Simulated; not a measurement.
Correlation energies of `CBSCN` by basis set

```tsv
atom	x (Å)	y (Å)	z (Å)
C1	0.9050	-0.3157	2.3086
B2	0.6021	-0.0300	0.8054
S3	-0.8988	0.7611	0.3043
C4	-0.7529	0.7995	-1.5441
N5	-0.9372	-0.4354	-2.2315
H6	0.1286	0.0104	3.0027
H7	1.8487	0.1635	2.5935
H8	1.0700	-1.3898	2.4539
H9	1.3818	-0.3420	-0.0544
H10	0.2320	1.2067	-1.7692
H11	-1.5045	1.5215	-1.8658
H12	-1.8440	-0.8404	-2.0377
H13	-0.2307	-1.1094	-1.9657
```

Total charge 0; spin multiplicity 1. Geometry: relaxed with PBE0-D4/def2-TZVP. It is one conformer, not always the lowest. Frozen core, restricted reference. CBS rows extrapolate triple and quadruple zeta; past MP2 they add the triple-zeta difference.

| basis | HF (Eh) | MP2 corr. | CCSD corr. | (T) | CCSD(T) total |
| --- | --- | --- | --- | --- | --- |
| def2-TZVPP | -557.15547 | -0.84642 | -0.90067 | ? | ? |
| def2-QZVPP | ? | -0.90601 | – | – | – |
| CBS(def2) | ? | -0.95015 | ? | as TZ | ? |

Question: Fill in the withheld values. (Estimate.)

Answer: the program gave: def2-TZVPP (T): -0.03834; def2-TZVPP CCSD(T) total: -558.09448; def2-QZVPP HF (Eh): -557.17424; CBS(def2) HF (Eh): -557.17682; CBS(def2) CCSD corr.: -1.00440; CBS(def2) CCSD(T) total: -558.21956.

Wall times of runs on this molecule (13 atoms): PBE0-D4/def2-TZVPP single point, 2.5 s; MP2/def2-QZVPP single point, 21 s; PBE0-D4/def2-TZVP relaxation, 41 s; CCSD(T)/def2-TZVPP single point, 2.8 min. They ran on 4 threads of Arm Neoverse V2. The hosts were shared, and the program was a development build.
